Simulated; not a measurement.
C2H7NOSi, SMILES `CN1C[SiH]1O`, relaxed with RKS PBE-D4/def2-SVP from a rough embedded geometry. The force threshold is 0.03 eV/Å; the program also tests the step.

The species carries charge 0 and has multiplicity 1.

Start:

```xyz
12

C    -1.243    0.013   -0.810
N     0.095    0.187   -0.392
C     0.731   -1.072   -0.187
Si    0.685    0.184    1.251
O     1.663    1.446    1.203
H    -1.860   -0.669   -0.291
H    -1.271   -0.229   -1.888
H    -1.758    1.036   -0.754
H     1.727   -1.180   -0.528
H     0.157   -1.965    0.016
H    -0.638    0.366    2.014
H     1.712    1.884    0.367
```

**Question.** How much energy does the relaxation release, and in how many steps? (An estimate is asked.)

**Answer.** The program gave: 26.57 kcal/mol, in 9 steps, 2 of them rejected.

**Question.** Which bonds change most? (An estimate is asked.)

**Answer.** The calculation gave: Si4–O5 from 1.597 to 1.672 Å; N2–C3 from 1.425 to 1.493 Å; C1–H6 from 1.057 to 1.119 Å; C3–H9 from 1.058 to 1.112 Å.

**Question.** Give the relaxed structure. (Best estimate.)

**Answer.** The program gave:
```xyz
12

C    -1.402    0.011   -1.043
N    -0.159    0.103   -0.328
C     0.725   -1.058   -0.014
Si    0.618    0.376    1.171
O     1.662    1.667    1.373
H    -2.070   -0.797   -0.650
H    -1.236   -0.200   -2.125
H    -1.954    0.970   -0.972
H     1.563   -1.247   -0.720
H     0.204   -2.007    0.262
H    -0.060    0.240    2.492
H     2.108    1.942    0.552
```
